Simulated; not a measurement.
Question: Successive ionisation energies (eV) of one element, from differences of total energies of ions in their ground configurations, starting at charge 88: 30148, 30582, 31221, 31678, 32122, 37071, 37564, 147658, 149755. Method: scalar-relativistic Kohn-Sham, r2SCAN, spin-polarised, spherical densities, finite nucleus; open shells are filled with parallel spins first (spin-orbit coupling, left out, can overturn this in heavy ions); meta-GGA in the generalised Kohn-Sham scheme; Fermi nuclear charge, rms radius 5.82 fm (estimated from 0.836 A^(1/3) + 0.57 fm); computed with a radial shooting solver on a logarithmic mesh with Libxc functionals. Which element is it?

Answer: Berkelium (Z = 97). The first species listed is Bk88+ in [He] 2s2 2p5, the last Bk96+ in 1s1.

Time and hardware: 9 timed runs behind this needed 0.03 to 0.09 s of wall time each (median 0.08 s), on one thread (processor not recorded).
